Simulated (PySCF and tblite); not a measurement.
Values are calculated unless marked as measured or tabulated.
C₆H₄ClFS, numbered as in [CH2:1]=[CH:2][c:3]1[cH:4][c:5]([F:6])[c:7]([Cl:8])[s:9]1.

The ensemble was built from 60 distance-geometry starts (ETKDG, MMFF94s, GFN2-xTB) and rests on GFN2-xTB geometries. Weights use B3LYP-D3(BJ)/def2-SVP (IEF-PCM, chloroform) energies plus GFN2-xTB zero-point and thermal terms (modes under about 100 cm⁻¹ blended into free rotors). Symmetry numbers and mirror images are counted. Conformers within 2.5 kcal/mol (GFN2-xTB free energy) were kept, 3 at most. GIAO shieldings: B97-2/pcSseg-1 (IEF-PCM, chloroform). Shifts are against TMS (¹H), TMS (¹³C) at the same level. Run with PySCF (density fitting) and tblite.

Torsions listed: C1–C2–C3–S9.

```csv
conformer,shape,symmetry,E(GFN2) kcal/mol,E(DFT) kcal/mol
1,0°,Cs,0.00,0.00
2,180°,Cs,0.83,0.94
```

Problem. How much do the weights at 298.15 K and the averaged shift of H4 depend on how the conformers are weighted?

Solution. 
| weighting | 1 (%) | 2 (%) | δ (ppm) | rms dipole (D) |
| --- | --- | --- | --- | --- |
| DFT energy with thermal terms, symmetry and mirror images (full scheme) | 82 | 18 | 6.97 | 2.44 |
| DFT energy with symmetry and mirror images | 83 | 17 | 6.97 | 2.44 |
| bare DFT energy | 83 | 17 | 6.97 | 2.44 |
| GFN2-xTB energy with symmetry and mirror images | 80 | 20 | 6.98 | 2.44 |
| GFN2-xTB free energy | 79 | 21 | 6.99 | 2.44 |
| leading conformer alone | 100 | 0 | 6.86 | 2.44 |
| equal weights | 50 | 50 | 7.17 | 2.45 |

The largest departure from the full scheme, 0.19 ppm, comes with: equal weights.

Cost: the run behind this (13 atoms in its input) took 2.3 min (wall time) on one thread of Arm Neoverse N1. The host was shared, so the time is rough.
